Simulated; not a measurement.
Gas-phase electronic energies from the program, PBE0-D4/def2-TZVP geometries. CCSD(T)/CBS is the MP2 limit (def2-TZVPP, def2-QZVPP) plus CCSD(T) − MP2 in def2-TZVPP, frozen cores. This one scheme is used for every species. Functionals use def2-TZVPP. For Ge outer-core shells are correlated without core-valence functions, which leaves a few kJ/mol of doubt a bond. Scalar relativity is left out up to krypton. One conformer a species, not always the lowest.

Consider the substitution at a C–Ge bond: `C[C](F)(F)[GeH3]` + CH₃OH → `COC(C)(F)F` + GeH₄.

Is it downhill or uphill in electronic energy at CCSD(T)/CBS, and by how much? (An estimate is asked.)

The calculation gave: Downhill: ΔE = -5.4 kcal/mol.

What do these levels give: r2SCAN-D4, ωB97X-V, PBE, SCS-MP2/def2-TZVPP, CCSD/def2-TZVPP, HF/CBS(def2)? (Estimate.)

The program gave: r2SCAN-D4 -7.9, ωB97X-V -7.9, PBE -5.2, SCS-MP2/def2-TZVPP -6.4, CCSD/def2-TZVPP -7.2, HF/CBS(def2) -10.9 kcal/mol.

Largest T1 diagnostic among the species: 0.012.

From PBE to PBE0 (25 % exact exchange), in def2-TZVPP and without D4, ΔE moves by −1.7 kcal/mol. In def2-TZVPP, CCSD(T) changes the Hartree–Fock value by +3.8 kcal/mol (the triples alone add +0.1 kcal/mol) and MP2 changes it by +4.7 kcal/mol.

Wall-clock times of runs on species here (5 to 12 atoms): PBE0-D4/def2-TZVPP single point (4 runs), 0.7 to 3.6 s each; CCSD(T)/def2-TZVPP single point (4 runs), 2.8 s to 5.4 min each. They ran on 2 to 4 threads of Arm Neoverse V2 (where recorded). Some hosts were shared with other jobs. The program was a development build.
